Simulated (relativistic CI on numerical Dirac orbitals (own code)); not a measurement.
Calculated levels, Ts106+

These numbers are calculated, not measured: Dirac-Coulomb-Breit CI, orbitals from a KLI potential per configuration, model QED (radiative potential, 1s self-energy scaled to tabulated hydrogen-like ionisation energies up to Z = 110 and extrapolated), unscaled Slater integrals (own radial code, finite nucleus).

Configurations in the expansion (outside the closed core [Ne]): 3s, 3p, 3d, 4s, 4p, 4d, 4f, 5s, 5p, 5d, 5f, 5g, 6s, 6p, 6d. Levels of other configurations are missing.

The lowest level is 3s 2S_1/2, with 100 % of that term; Hund's rules for 3s give 2S with J = 1/2, in agreement.

```
No.  Configuration  Term    J   E (eV)    %  Next component (%)
  1             3s    2S  1/2      0.0  100                    
  2             3p   2P°  1/2    297.3  100                    
  3             3p   2P°  3/2   4283.0  100                    
  4             3d    2D  3/2   4611.1  100                    
  5             3d    2D  5/2   5295.6  100                    
  6             4s    2S  1/2  10862.9  100                    
  7             4p   2P°  1/2  10980.8  100                    
  8             4p   2P°  3/2  12597.0  100                    
  9             4d    2D  3/2  12720.7  100                    
 10             4d    2D  5/2  13016.9  100                    
 11             4f   2F°  5/2  13070.2  100                    
 12             4f   2F°  7/2  13200.4  100                    
 13             5s    2S  1/2  15556.5  100                    
 14             5p   2P°  1/2  15613.8  100                    
 15             5p   2P°  3/2  16416.7  100                    
 16             5d    2D  3/2  16476.9  100                    
 17             5d    2D  5/2  16629.4  100                    
 18             5f   2F°  5/2  16656.4  100                    
 19             5f   2F°  7/2  16723.6  100                    
 20             5g    2G  7/2  16726.9  100                    
 21             5g    2G  9/2  16766.0  100                    
 22             6s    2S  1/2  17987.4  100                    
 23             6p   2P°  1/2  18019.4  100                    
 24             6p   2P°  3/2  18473.5  100                    
 25             6d    2D  3/2  18507.3  100                    
 26             6d    2D  5/2  18595.5  100
```

Energies count from the lowest computed level; ° marks odd parity.

The mean weight of the leading LS term, summed over parents, in these 26 levels is 100 %, and that of the leading jj configuration (from the same eigenvectors) 100 %.

At this charge energies of transitions that change n are usually good to better than 1 %, and those within a shell (Δn = 0) to a few per cent.

Cost: the calculation behind this took 0.78 s of wall time on one thread (processor not recorded).
